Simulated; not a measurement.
Es47+, configuration [Kr] 4d10 4f6.

Calculated with a radial shooting solver on a logarithmic mesh with Libxc functionals: Dirac Kohn-Sham, LB94 model potential, spin-unpolarised, spherical densities, finite nucleus; open shells fill j = l - 1/2 first; Fermi nuclear charge, rms radius 5.85 fm (estimated from 0.836 A^(1/3) + 0.57 fm).

Energy parts (eV):
kinetic: 1144325.79
electron-nucleus: -2226570.81
Hartree: 208612.07
(The LB94 potential has no energy functional, so no total or exchange-correlation energy is given.)

Orbitals (lengths in bohr, moments of r in powers of bohr):
\begin{tabular}{lrrrr}
orbital & occ. & eigenvalue (eV) & <r> & <r^2> \\ \hline
1s1/2 & 2 & -141109.5 & 0.01219 & 0.0002110 \\
2s1/2 & 2 & -28830.85 & 0.05022 & 0.003064 \\
2p1/2 & 2 & -28004.22 & 0.04013 & 0.002066 \\
2p3/2 & 4 & -22412.20 & 0.05137 & 0.003220 \\
3s1/2 & 2 & -8973.552 & 0.1308 & 0.01973 \\
3p1/2 & 2 & -8585.618 & 0.1221 & 0.01753 \\
3p3/2 & 4 & -7260.657 & 0.1417 & 0.02336 \\
3d3/2 & 4 & -6646.074 & 0.1217 & 0.01734 \\
3d5/2 & 6 & -6388.624 & 0.1273 & 0.01886 \\
4s1/2 & 2 & -3739.451 & 0.2739 & 0.08478 \\
4p1/2 & 2 & -3560.430 & 0.2695 & 0.08272 \\
4p3/2 & 4 & -3165.592 & 0.3026 & 0.1038 \\
4d3/2 & 4 & -2882.822 & 0.2920 & 0.09782 \\
4d5/2 & 6 & -2808.195 & 0.3009 & 0.1037 \\
4f5/2 & 6 & -2455.959 & 0.2743 & 0.08579 \\
4f7/2 & 0 & -2433.208 & 0.2783 & 0.08814 \\
\end{tabular}

The highest occupied level is 4f5/2 at -2456.0 eV. The density falls to 0.001 e/bohr^3 at r = 0.89 bohr. For comparison, the ionisation energy in NIST's Atomic Spectra Database is 2410 eV (theoretical). In exact Kohn-Sham theory the highest level is minus the ionisation energy, but local and semilocal functionals leave it too shallow, through self-interaction and a potential that decays too fast; potentials with the right tail come closer. Summed over all electrons, <r^2> = 2.652 bohr^2, which gives a Langevin (diamagnetic) susceptibility term of -2.1 x 10^-6 cm^3/mol.

Beside tabulated values, note that spin-unpolarised runs miss the spin-polarisation part of the exchange energy of open shells.

Timing: the run behind this needed 0.15 s (wall time) on one thread (processor not recorded).
